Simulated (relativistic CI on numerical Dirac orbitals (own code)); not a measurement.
## Electric-dipole transitions in Ra LIV

Computed by Dirac-Coulomb-Breit CI, KLI orbitals optimised for each configuration, QED by a radiative potential, unscaled Slater integrals (own radial code, finite nucleus).

Configuration list (outside the closed core [Ar] 3d10): 4s2.4p5, 4s.4p6, 4s2.4p4.4d, 4s2.4p4.4f, 4s.4p5.4d, 4s.4p5.4f, 4s2.4p3.4d.4f, 4p6.4d, 4s.4p4.4d2, 4p6.4f, 4s.4p4.4f2, 4p5.4d2, 4p4.4d3, 4p4.4d2.4f. Double excitations out of closed p, d and f shells are left out; levels of such configurations are missing from the list, as are those of other unlisted configurations, and high levels can miss mixing partners.

| λ vac (Å) | Lower | Upper | A (s⁻¹) | log gf | S velocity/length |
| --- | --- | --- | --- | --- | --- |
| 26.615 | 4s2.4p5 2P°_3/2 [1] | 4s2.4p4.4d 2S_1/2 [21] | 8.43e+12 | 0.25 | 0.87 |
| 26.676 | 4s2.4p5 2P°_3/2 [1] | 4s2.4p4.4d 2P_3/2 [20] | 5.69e+12 | 0.39 | 0.81 |
| 26.727 | 4s2.4p5 2P°_3/2 [1] | 4s2.4p4.4d 2D_5/2 [19] | 5.78e+12 | 0.57 | 0.87 |
| 26.949 | 4s2.4p5 2P°_1/2 [7] | 4s2.4p4.4d 2D_3/2 [59] | 4.44e+12 | 0.29 | 0.86 |
| 30.191 | 4s2.4p4.4d 4D_5/2 [3] | 4s.4p5.4d 2D°_3/2 [48] | 2.02e+12 | 0.04 | 1.06 |
| 30.249 | 4s2.4p4.4d 4F_9/2 [9] | 4s.4p5.4d 2F°_7/2 [53] | 2.32e+12 | 0.41 | 1.06 |
| 30.405 | 4s2.4p4.4d 2F_7/2 [5] | 4s.4p5.4d 2F°_5/2 [47] | 2.91e+12 | 0.38 | 1.07 |
| 31.077 | 4s2.4p4.4d 2G_7/2 [18] | 4s.4p5.4d 2F°_5/2 [172] | 2.83e+12 | 0.39 | 1.05 |
| 31.113 | 4s2.4p4.4d 2D_5/2 [11] | 4s.4p5.4d 2D°_5/2 [54] | 2.49e+12 | 0.34 | 1.14 |
| 31.629 | 4s2.4p4.4d 2F_7/2 [8] | 4s.4p5.4d 2D°_5/2 [50] | 1.75e+12 | 0.20 | 1.11 |
| 31.720 | 4s2.4p4.4d 4D_5/2 [3] | 4s.4p5.4d 4D°_5/2 [44] | 1.48e+12 | 0.13 | 1.08 |
| 31.851 | 4s2.4p4.4d 2F_7/2 [5] | 4s.4p5.4d 4F°_7/2 [45] | 1.71e+12 | 0.32 | 1.14 |
| 32.486 | 4s2.4p4.4d 4F_9/2 [9] | 4s.4p5.4d 4F°_9/2 [49] | 1.55e+12 | 0.39 | 1.16 |
| 41.589 | 4s2.4p4.4d 2F_7/2 [5] | 4s2.4p4.4f 2G°_9/2 [32] | 7.17e+11 | 0.27 | 1.23 |
| 43.075 | 4s2.4p5 2P°_1/2 [7] | 4s2.4p4.4d 2P_1/2 [39] | 2.61e+12 | 0.16 | 0.74 |
| 44.027 | 4s2.4p5 2P°_1/2 [7] | 4s2.4p4.4d 2D_3/2 [37] | 1.73e+12 | 0.30 | 0.78 |
| 44.431 | 4s2.4p5 2P°_3/2 [1] | 4s2.4p4.4d 2D_5/2 [13] | 1.48e+12 | 0.42 | 0.80 |
| 44.544 | 4s2.4p4.4f 2G°_9/2 [32] | 4s2.4p3.4d.4f 2H_11/2 [133] | 1.13e+12 | 0.61 | 0.74 |
| 45.198 | 4s2.4p5 2P°_3/2 [1] | 4s2.4p4.4d 2P_3/2 [12] | 1.09e+12 | 0.13 | 0.70 |
| 46.879 | 4s2.4p4.4d 4F_9/2 [9] | 4s2.4p4.4f 4G°_11/2 [35] | 5.54e+11 | 0.34 | 1.24 |

Terms are leading LS components. Brackets give the number of a level in order of energy, since labels repeat. The list gives strong lines, with weight on those to low levels, among the lowest 200 of 2463 levels, so that lines to higher ones, which can be the strongest, are missing. Levels whose partners in the same complex of configurations lie outside the list can be far off, and so can their lines. Rates are taken at the computed energies, electric ones in the length gauge. A velocity-to-length ratio far from 1 marks an uncertain rate.

At this charge energies of transitions that change n are usually good to better than 1 %, and those within a shell (Δn = 0) to a few per cent.

(1) From the table, what is the radiative lifetime of 4s2.4p4.4d 2S_1/2?

Answers

(1) The listed rates from this level add up to about 8.43e+12 s⁻¹, 100 % of its decay; with all channels τ = 1.19e-13 s.

LS names give the leading component of a level, which can be under half, so a name can repeat, a term be missing and a line seem to break the LS rules.

Cost: the run behind this took 2.1 s on one thread of Intel Xeon Platinum 8375C (Ice Lake). The host was shared with other jobs.
